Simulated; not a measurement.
Species: the erbium ion Er2+. Configuration: [Kr] 4d10 4f12 5s2 5p5 6p1 (not the ground configuration).

Calculated with a radial shooting solver on a logarithmic mesh with Libxc functionals: scalar-relativistic Kohn-Sham, RPBE, spin-unpolarised, spherical densities, finite nucleus; Fermi nuclear charge, rms radius 5.2516 fm.

Energy parts (eV):
| part | energy |
|---|---|
| total | -356023.66 |
| kinetic | 385918.21 |
| electron-nucleus | -872321.02 |
| Hartree | 137928.56 |
| exchange-correlation | -7549.42 |

Orbitals (lengths in bohr, moments of r in powers of bohr; <r^-3> diverges for s and p1/2; r(max) is where P^2 peaks):
| orbital | occ. | eigenvalue (eV) | <r^-3> | r(max) |
|---|---|---|---|---|
| 1s | 2 | -57385.96 | - | 0.01286 |
| 2s | 2 | -9658.736 | - | 0.07323 |
| 2p | 6 | -8545.633 | 14320 | 0.05956 |
| 3s | 2 | -2180.251 | - | 0.2072 |
| 3p | 6 | -1841.557 | 3086 | 0.2039 |
| 3d | 10 | -1417.652 | 409.6 | 0.1664 |
| 4s | 2 | -446.9499 | - | 0.4740 |
| 4p | 6 | -335.6228 | 694.3 | 0.4955 |
| 4d | 10 | -186.4566 | 77.29 | 0.5120 |
| 5s | 2 | -72.9032 | - | 1.111 |
| 5p | 5 | -46.8088 | 90.28 | 1.266 |
| 4f | 12 | -24.1205 | 10.73 | 0.5102 |
| 6p | 1 | -12.5825 | 11.42 | 3.579 |

The highest occupied level is 6p at -12.582 eV. The density falls to 0.001 e/bohr^3 at r = 4.52 bohr. The electron density at the nucleus is 9.203e+05 e/bohr^3 (large components only). Summed over all electrons, <r^2> = 50.31 bohr^2, which gives a Langevin (diamagnetic) susceptibility term of -39.8 x 10^-6 cm^3/mol.

Cost: the run behind this took 0.15 s of wall time on one thread (processor not recorded).
